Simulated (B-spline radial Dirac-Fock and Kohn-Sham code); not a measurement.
## Characteristic X-ray lines: Es⁴⁰⁺

System: the Es⁴⁰⁺ ion in the configuration 1s2 2s2 2p6 3s2 3p6 3d10 4s2 4p6 4d10 4f13.

Input of the calculation (task.json; shells as n, l, electrons):

```json
{"items": [{
  "Z": 99,
  "q": 40,
  "cfg": [[1, 0, 2], [2, 0, 2], [2, 1, 6], [3, 0, 2], [3, 1, 6], [3, 2, 10], [4, 0, 2], [4, 1, 6], [4, 2, 10], [4, 3, 13]],
  "A": 252,
  "rrms": 5.8505,
  "do": ["binding"]
}]}
```

Launch: `python xray_run.py task.json out`

Model: Dirac-Fock ΔSCF + Breit + QED. Program: an atomic code on a B-spline grid. A line energy is the difference of two single-hole energies; the list is a selection of electric-dipole transitions between resolved j subshells. No correlation.

```
 line  energy (eV)  wavelength (Å)
 K-N3     137209.3        0.090361
 K-N2     136839.5        0.090606
 K-M3     133197.0        0.093083
 K-M2     131891.1        0.094005
 K-L3     118038.4         0.10504
 K-L2     112550.6         0.11016
L1-N3      25580.9         0.48467
L1-N2      25211.1         0.49178
L2-N4      24962.0         0.49669
L2-N1      24095.6         0.51455
L1-M3      21568.7         0.57483
L2-M4      21287.5         0.58243
L1-M2      20262.7         0.61188
L3-N5      19541.9         0.63445
L3-N4      19474.2         0.63666
L2-M1      18922.5         0.65522
L3-N1      18607.8         0.66630
L3-M5      16050.4         0.77247
L3-M4      15799.7         0.78473
L3-M1      13434.7         0.92286
M3-N5       4383.2          2.8286
M5-N3       3120.5          3.9732
M4-N2       3001.5          4.1308
```
